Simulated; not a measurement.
`C[S][Cd][F]` + `[CH3][Ge]([F])([F])[Br]` → `[F][Cd][Br]` + `C[S][Ge]([CH3])([F])[F]`  (redistribution)

Computed with an electronic-structure code on PBE0-D4/def2-TZVP structures; ΔE is electronic, products minus reactants. CCSD(T)/CBS adds triple-zeta CCSD(T) − MP2 to the extrapolated MP2 energy (def2 sets, frozen cores). Functionals use def2-TZVPP. def2 core potentials past Kr. For Br, Cd, Ge outer-core shells are correlated without core-valence functions, which leaves a few kJ/mol of doubt a bond. Scalar relativity is left out up to krypton. Each species was taken in one conformer, which may not be the lowest.

Question: Is it downhill or uphill in electronic energy at CCSD(T)/CBS, and by how much? (Best estimate.)

Answer: The calculation gave: Downhill: ΔE = -0.30 eV.

Question: What do these levels give: BLYP-D4, r2SCAN-D4, BHLYP-D4, CAM-B3LYP-D4, ωB97X-V, revPBE, BLYP, r2SCAN, LC-ωPBE, HF/def2-TZVPP, CCSD/def2-TZVPP, SCS-MP2/def2-QZVPP? (Best estimate.)

Answer: The calculation gave: BLYP-D4 -0.20, r2SCAN-D4 -0.23, BHLYP-D4 -0.32, CAM-B3LYP-D4 -0.28, ωB97X-V -0.31, revPBE -0.18, BLYP -0.17, r2SCAN -0.23, LC-ωPBE -0.30, HF/def2-TZVPP -0.42, CCSD/def2-TZVPP -0.29, SCS-MP2/def2-QZVPP -0.25 eV.

Question: What do rigid-rotor, harmonic-oscillator terms from PBE0-D4/def2-TZVP frequencies (298.15 K, 1 bar) make of the CCSD(T)/CBS value? (Estimate.)

Answer: Computed: ΔZPE = 0.00 eV, ΔH = -0.28 eV, ΔS = -11 J/(mol·K), ΔG = -0.25 eV. Modes under 50 cm⁻¹ make the entropy rough.

Largest T1 diagnostic among the species: 0.015.

From r2SCAN to r2SCAN0 (25 % exact exchange), in def2-TZVPP and without D4, ΔE moves by −0.05 eV. Leaving LDA and LC-ωPBE aside and taking each functional with its dispersion term where it has one, the values spread over 0.12 eV, from BHLYP-D4 to BLYP-D4. In def2-TZVPP, CCSD(T) changes the Hartree–Fock value by +0.15 eV (the triples alone add +0.02 eV) and MP2 changes it by +0.21 eV.

Wall-clock times of runs on species here (3 to 12 atoms): LC-wPBE/def2-TZVPP single point (3 runs), 0.85 to 4.6 s each on 3 to 4 threads, plus one NVIDIA H100 GPU for one of the runs; PBE0-D4/def2-TZVP vibrational analysis (4 runs), 14 s to 4.7 min each on 3 to 4 threads, plus one NVIDIA H100 GPU for one of the runs. The processor was Arm Neoverse V2 (where recorded). Some hosts and some GPUs were shared, so the times are rough. The program was a development build.
